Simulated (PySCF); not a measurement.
## Two-component Hartree-Fock for Ra⁵¹⁺ (radium, charge +51)

Start: [Kr] 4d1; 4d5/2 filled at m_j = +5/2. Calculated with PySCF 2.14 in an even-tempered Gaussian basis (16 s from 7.7 bohr⁻², ratio 2.8; 14 p from 10 bohr⁻², ratio 2.8; 9 d from 10 bohr⁻², ratio 2.8; 3 f from 36 bohr⁻², ratio 3): generalised Hartree-Fock with the X2C-1e Hamiltonian and a Gaussian nucleus; one run each with spin-orbit coupling (SO) screened by Boettger's factors, then bare. This is a chosen level, not necessarily the ground level.

| spinor shell | electrons | ε, screened SO (eV) | ε, bare SO (eV) | weight of nominal j (bare SO) | rms radius, bare SO (bohr) |
| --- | --- | --- | --- | --- | --- |
| 1s1/2 | 2 | -107196.5 | -107193.2 | 1.000 | 0.0163 |
| 2s1/2 | 2 | -22065.6 | -22064.5 | 1.000 | 0.0660 |
| 2p1/2 | 2 | -21326.3 | -21394.2 | 1.000 | 0.0553 |
| 2p3/2 | 4 | -18244.1 | -18225.9 | 1.000 | 0.0646 |
| 3s1/2 | 2 | -7475.7 | -7475.4 | 1.000 | 0.167 |
| 3p1/2 | 2 | -7149.2 | -7165.0 | 1.000 | 0.158 |
| 3p3/2 | 4 | -6413.1 | -6408.6 | 1.000 | 0.176 |
| 3d3/2 | 4 | -5904.9 | -5917.2 | 1.000 | 0.152 |
| 3d5/2 | 6 | -5753.3 | -5745.7 | 1.000 | 0.157 |
| 4s1/2 | 2 | -3461.0 | -3460.9 | 1.000 | 0.349 |
| 4p1/2 | 2 | -3316.0 | -3321.1 | 1.000 | 0.341 |
| 4p3/2 | 4 | -3080.6 | -3079.1 | 1.000 | 0.368 |
| 4d5/2 | 1 | -2828.0 | -2825.5 | 1.000 | 0.358 |

| quantity | screened SO | bare SO |
| --- | --- | --- |
| E (hartree) | -23096.44577 | -23099.82853 |
| M_J | 5/2 | 5/2 |
| ⟨J²⟩ | 8.751 | 8.751 |
| ⟨L²⟩ | 6.176 | 6.187 |
| ⟨S²⟩ | 0.926 | 0.937 |

Each row is a mean over spinors that exchange with the open shell spreads, by up to 17.964 eV (4p3/2).

Breit and QED terms are absent; they matter most for the inner s and p1/2 levels.

Densities and radii are taken from the X2C orbitals without a picture-change correction, which distorts them close to the nucleus.
